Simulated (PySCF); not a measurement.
Isomers of C7H5F3.

All values: PBE0/pcSseg-1 (PySCF) at GFN2-xTB geometries, gas phase, one conformer each.

Question: Rank by the highest IAO charge on any atom, lowest value first.
A. `[F:1][C:2]([F:3])=[C:4]([F:5])[C:6]1=[CH:7][CH:8]=[CH:9][CH2:10]1` with C2–C4–C6–C7 180°
B. benzotrifluoride, `c1cc(ccc1)C(F)(F)F`
C. `[F:1][c:2]1[cH:3][cH:4][cH:5][cH:6][c:7]1[CH:8]([F:9])[F:10]` with C6–C7–C8–F9 -62°

Answer: C (+0.440 e), A (+0.493 e), B (+0.803 e).

All values together:

```tsv
SMILES	μ (D)	HOMO (eV)	LUMO (eV)	lowest IAO charge (e)	highest IAO charge (e)	lowest Hirshfeld charge (e)	highest Hirshfeld charge (e)
FC1=C[C@@]2(C(F)F)C=C[C@@H]12	2.41	-7.36	-0.81	-0.305 (F)	+0.444 (C)	-0.110 (F)	+0.144 (C)
FC(F)(F)c1ccccc1	2.95	-7.95	-1.01	-0.286 (F)	+0.803 (C)	-0.109 (F)	+0.259 (C)
FC(F)=C(F)C1=CC=CC1	2.06	-6.16	-1.46	-0.279 (C)	+0.493 (C)	-0.077 (F/C)	+0.144 (C)
Fc1ccccc1C(F)F	2.64	-7.72	-1.10	-0.303 (F)	+0.440 (C)	-0.112 (F)	+0.143 (C)
```

Conformers: `[F:1][C:2]1=[CH:3][C@@:4]2([CH:5]([F:6])[F:7])[CH:8]=[CH:9][C@@H:10]12` with C3–C4–C5–F6 67°; `[F:1][C:2]([F:3])=[C:4]([F:5])[C:6]1=[CH:7][CH:8]=[CH:9][CH2:10]1` with C2–C4–C6–C7 180°; `[F:1][c:2]1[cH:3][cH:4][cH:5][cH:6][c:7]1[CH:8]([F:9])[F:10]` with C6–C7–C8–F9 -62°.

Run times: 4 timed runs behind this (PBE0/pcSseg-1 NMR shielding; inputs of 15 atoms) took 27 to 35 s of wall time each, on one thread of various AMD EPYC and Arm Neoverse processors (where recorded). Some hosts were shared with other jobs, which can slow a run.
